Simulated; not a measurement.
These are the eigenvalues of the occupied orbitals of an atom or ion with whole-number occupations (eV). All-electron calculation, scalar-relativistic Kohn-Sham, PBE, spin-polarised, spherical densities, finite nucleus; Fermi nuclear charge, rms radius of each element as measured or else 0.836 A^(1/3) + 0.57 fm. Program: a radial shooting solver on a logarithmic mesh with Libxc functionals.

orbital  eigenvalue
1s up     -126740.1
1s down   -126740.1
2s up     -27498.17
2s down   -27492.98
2p up     -23476.82
2p down   -23472.32
3s up     -10033.14
3s down   -10026.62
3p up     -8902.934
3p down   -8896.649
3d up     -8015.155
3d down   -8007.338

Which element is it, and in what charge state? The configuration may be excited. Open shells, if any, are filled with parallel spins first.

Answer. Z = 94, plutonium, charge +67: Pu67+ in [Ar] 3d9. The list shows which subshells hold electrons but not how many an open one holds; the 1s level, -4657.6 hartree, gives Z - s = 96.5 by -(Z - s)^2/2, which with screening and relativity narrows Z to a few neighbours, and the depths of the outer levels then fix element, charge and occupations together.

Cost: the run behind this took 0.13 s of wall time on one thread (processor not recorded).
